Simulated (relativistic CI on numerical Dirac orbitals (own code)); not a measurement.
## Forbidden transitions in Pa⁷⁴⁺

Method of calculation: Dirac-Coulomb-Breit CI, KLI orbitals optimised for each configuration, a model potential for QED, unscaled Slater integrals (own radial code, finite nucleus).

Configuration list (outside the closed core [Ne]): 3s2.3p5, 3s2.3p4.3d, 3s.3p6, 3s.3p5.3d, 3s.3p4.3d2, 3p6.3d, 3s2.3p3.3d.4p, 3s2.3p4.4s, 3s.3p4.3d.4s, 3p6.4s, 3s2.3p4.4p, 3p6.4p, 3s2.3p4.4d, 3s2.3p4.4f, 3s.3p5.4s, 3p5.3d.4p, 3s.3p5.4p, 3s.3p5.4d, 3s.3p5.4f, 3s2.3p4.5s, 3s2.3p3.4s.4p, 3s2.3p4.5p, 3s2.3p4.5d, 3s2.3p4.5f, 3s2.3p4.5g, 3s.3p4.4s2, 3s.3p5.5s, 3s.3p5.5p, 3s2.3p3.3d2, 3s2.3p2.3d3, 3s.3p3.3d3, 3s2.3p2.3d2.4s, 3s2.3p2.3d2.4p, 3s2.3p2.3d2.4d, 3p5.3d2, 3p4.3d3, 3p4.3d2.4s, 3p4.3d2.4p, 3p4.3d2.4d, 3s2.3p3.3d.4s, 3s.3p3.3d2.4s, 3s2.3p2.3d.4s2, 3s2.3p2.3d.4s.4p, 3s2.3p2.3d.4s.4d, 3p5.3d.4s, 3p4.3d.4s2, 3p4.3d.4s.4p, 3p4.3d.4s.4d, 3s2.3p3.4s2, 3s.3p3.3d.4s2, 3s2.3p2.4s2.4p, 3s2.3p2.4s2.4d, 3s2.3p3.4p2, 3s2.3p2.3d.4p2, 3s.3p3.3d.4p2, 3s2.3p2.4s.4p2, 3s2.3p2.4p3, 3s2.3p2.4p2.4d. Double excitations out of closed p, d and f shells are left out; levels of such configurations are missing from the list, as are those of other unlisted configurations, and high levels can miss mixing partners. These lack a partner that the ground configuration has and come out too high: 3s2.3p4.4f, 3s.3p5.4p, 3s.3p5.4d, 3s.3p5.4f, 3s2.3p4.5s.

| λ vac (nm) | Lower | Upper | Type | A (s⁻¹) | gf | Branching (%) |
| --- | --- | --- | --- | --- | --- | --- |
| 1.2512 | 3s2.3p4.3d 2F_7/2 [7] | 3s2.3p4.3d 2F_7/2 [72] | M1 | 7.76e+08 | 1.46e-04 | 7.1 |
| 1.2538 | 3s2.3p4.3d 4F_9/2 [8] | 3s2.3p4.3d 2F_7/2 [72] | M1 | 2.71e+09 | 5.11e-04 | 25.0 |
| 1.2756 | 3s2.3p4.3d 2F_7/2 [7] | 3s2.3p4.3d 2F_5/2 [70] | M1 | 5.03e+09 | 7.37e-04 | 46.5 |
| 1.2778 | 3s2.3p4.3d 2F_7/2 [7] | 3s2.3p4.3d 2G_9/2 [69] | M1 | 7.28e+08 | 1.78e-04 | 7.2 |
| 1.2805 | 3s2.3p4.3d 4F_9/2 [8] | 3s2.3p4.3d 2G_9/2 [69] | E2 | 2.26e+08 | 5.55e-05 | 2.2 |
| 1.2805 | 3s2.3p4.3d 4F_9/2 [8] | 3s2.3p4.3d 2G_9/2 [69] | M1 | 3.19e+09 | 7.85e-04 | 31.7 |
| 1.2842 | 3s2.3p3.3d2 2P°_3/2 [42] | 3s2.3p3.3d2 2P°_1/2 [206] | M1 | 3.58e+09 | 1.77e-04 | 2.9 |
| 1.2856 | 3s2.3p5 2P°_3/2 [1] | 3s2.3p5 2P°_1/2 [33] | E2 | 5.95e+08 | 2.95e-05 | 3.5 |
| 1.2856 | 3s2.3p5 2P°_3/2 [1] | 3s2.3p5 2P°_1/2 [33] | M1 | 7.84e+09 | 3.88e-04 | 46.3 |
| 1.2869 | 3s2.3p4.3d 4D_5/2 [3] | 3s2.3p4.3d 2G_7/2 [54] | E2 | 1.41e+08 | 2.79e-05 | 2.0 |
| 1.2869 | 3s2.3p4.3d 4D_5/2 [3] | 3s2.3p4.3d 2G_7/2 [54] | M1 | 5.47e+08 | 1.09e-04 | 7.9 |
| 1.2901 | 3s2.3p4.3d 2F_7/2 [5] | 3s2.3p4.3d 2G_7/2 [54] | E2 | 2.56e+08 | 5.10e-05 | 3.7 |
| 1.2901 | 3s2.3p4.3d 2F_7/2 [5] | 3s2.3p4.3d 2G_7/2 [54] | M1 | 3.31e+09 | 6.62e-04 | 48.2 |
| 1.2997 | 3s2.3p4.3d 2F_7/2 [7] | 3s2.3p4.3d 4D_7/2 [66] | M1 | 2.37e+09 | 4.81e-04 | 22.7 |
| 1.3000 | 3s2.3p4.3d 4D_5/2 [3] | 3s2.3p4.3d 4F_3/2 [52] | M1 | 5.39e+09 | 5.46e-04 | 20.1 |
| 1.3004 | 3s2.3p3.3d2 4G°_9/2 [18] | 3s2.3p3.3d2 4H°_11/2 [110] | M1 | 4.42e+08 | 1.34e-04 | 2.7 |
| 1.3016 | 3s2.3p4.3d 2P_1/2 [9] | 3s2.3p4.3d 2P_3/2 [67] | M1 | 3.45e+09 | 3.50e-04 | 14.7 |
| 1.3025 | 3s2.3p4.3d 4F_9/2 [8] | 3s2.3p4.3d 4D_7/2 [66] | E2 | 2.16e+08 | 4.39e-05 | 2.1 |
| 1.3025 | 3s2.3p4.3d 4F_9/2 [8] | 3s2.3p4.3d 4D_7/2 [66] | M1 | 3.14e+09 | 6.40e-04 | 30.1 |
| 1.3034 | 3s2.3p3.3d2 2H°_11/2 [24] | 3s2.3p3.3d2 2I°_13/2 [117] | E2 | 2.32e+08 | 8.29e-05 | 13.4 |
| 1.3034 | 3s2.3p3.3d2 2H°_11/2 [24] | 3s2.3p3.3d2 2I°_13/2 [117] | M1 | 1.25e+09 | 4.45e-04 | 72.1 |
| 1.3051 | 3s2.3p4.3d 2D_5/2 [10] | 3s2.3p4.3d 2F_7/2 [72] | E2 | 2.29e+08 | 4.67e-05 | 2.1 |
| 1.3051 | 3s2.3p4.3d 2D_5/2 [10] | 3s2.3p4.3d 2F_7/2 [72] | M1 | 8.27e+08 | 1.69e-04 | 7.6 |
| 1.3155 | 3s2.3p3.3d2 4G°_11/2 [35] | 3s2.3p3.3d2 4H°_13/2 [170] | E2 | 2.13e+08 | 7.74e-05 | 5.3 |
| 1.3155 | 3s2.3p3.3d2 4G°_11/2 [35] | 3s2.3p3.3d2 4H°_13/2 [170] | M1 | 1.26e+09 | 4.58e-04 | 31.1 |
| 1.3195 | 3s2.3p4.3d 2D_5/2 [10] | 3s2.3p4.3d 2D_5/2 [71] | M1 | 2.00e+09 | 3.13e-04 | 14.7 |
| 1.3248 | 3s2.3p4.3d 2D_5/2 [12] | 3s2.3p4.3d 2F_7/2 [72] | M1 | 2.41e+08 | 5.07e-05 | 2.2 |
| 1.3296 | 3s2.3p3.3d2 2P°_3/2 [42] | 3s2.3p3.3d2 2D°_3/2 [188] | M1 | 3.79e+09 | 4.01e-04 | 3.6 |
| 1.3317 | 3s2.3p4.3d 2D_5/2 [10] | 3s2.3p4.3d 2F_5/2 [70] | M1 | 2.72e+09 | 4.34e-04 | 25.1 |
| 1.3321 | 3s2.3p4.3d 2P_3/2 [11] | 3s2.3p4.3d 2D_5/2 [71] | M1 | 2.30e+09 | 3.67e-04 | 16.9 |
| 1.3330 | 3s2.3p3.3d2 2H°_11/2 [24] | 3s2.3p3.3d2 4H°_11/2 [110] | M1 | 1.10e+09 | 3.50e-04 | 6.7 |
| 1.3391 | 3s2.3p4.3d 2D_5/2 [10] | 3s2.3p4.3d 2P_3/2 [67] | M1 | 9.89e+08 | 1.06e-04 | 4.2 |
| 1.3396 | 3s2.3p4.3d 2D_5/2 [12] | 3s2.3p4.3d 2D_5/2 [71] | M1 | 6.93e+08 | 1.12e-04 | 5.1 |
| 1.3412 | 3s2.3p4.3d 2D_3/2 [6] | 3s2.3p4.3d 4F_3/2 [52] | M1 | 2.18e+09 | 2.36e-04 | 8.2 |
| 1.3437 | 3s2.3p3.3d2 4F°_9/2 [38] | 3s2.3p3.3d2 4H°_13/2 [170] | E2 | 1.34e+08 | 5.10e-05 | 3.3 |
| 1.3468 | 3s2.3p3.3d2 2G°_9/2 [29] | 3s2.3p3.3d2 2I°_13/2 [117] | E2 | 1.21e+08 | 4.59e-05 | 7.0 |
| 1.3483 | 3s2.3p3.3d2 4G°_11/2 [35] | 3s2.3p3.3d2 6F°_11/2 [168] | M1 | 4.01e+09 | 1.31e-03 | 5.0 |
| 1.3521 | 3s2.3p4.3d 2P_3/2 [11] | 3s2.3p4.3d 2P_3/2 [67] | M1 | 1.71e+09 | 1.88e-04 | 7.3 |
| 1.3579 | 3s2.3p4.3d 2D_5/2 [10] | 3s2.3p4.3d 4D_7/2 [66] | M1 | 6.65e+08 | 1.47e-04 | 6.4 |
| 1.3779 | 3s2.3p3.3d2 4F°_9/2 [38] | 3s2.3p3.3d2 6F°_11/2 [168] | M1 | 2.82e+09 | 9.63e-04 | 3.5 |
| 1.3785 | 3s2.3p3.3d2 2G°_9/2 [29] | 3s2.3p3.3d2 4H°_11/2 [110] | M1 | 1.03e+09 | 3.51e-04 | 6.3 |
| 1.3792 | 3s2.3p4.3d 2D_5/2 [12] | 3s2.3p4.3d 4D_7/2 [66] | M1 | 2.15e+09 | 4.90e-04 | 20.5 |
| 5.8900 | 3s2.3p4.3d 2D_3/2 [6] | 3s2.3p4.3d 2D_5/2 [10] | M1 | 4.51e+07 | 1.41e-04 | 5.9 |
| 6.2347 | 3s2.3p4.3d 4D_5/2 [3] | 3s2.3p4.3d 2F_7/2 [7] | M1 | 3.47e+07 | 1.62e-04 | 75.5 |
| 6.2453 | 3s2.3p4.3d 2F_7/2 [5] | 3s2.3p4.3d 4F_9/2 [8] | M1 | 4.43e+07 | 2.59e-04 | 100.0 |

Terms are leading LS components. Brackets give the number of a level in order of energy, since labels repeat. The list gives strong lines, with weight on those to low levels, among the lowest 400 of 10102 levels, so that lines to higher ones, which can be the strongest, are missing. Levels whose partners in the same complex of configurations lie outside the list can be far off, and so can their lines. Rates are taken at the computed energies, electric ones in the length gauge.

At this charge energies of transitions that change n are usually good to better than 1 %, and those within a shell (Δn = 0) to a few per cent.

LS names give the leading component of a level, which can be under half, so a name can repeat, a term be missing and a line seem to break the LS rules.

Cost: the calculation behind this took 11 s of wall time on one thread of Arm Neoverse V2. The host was shared with other jobs.
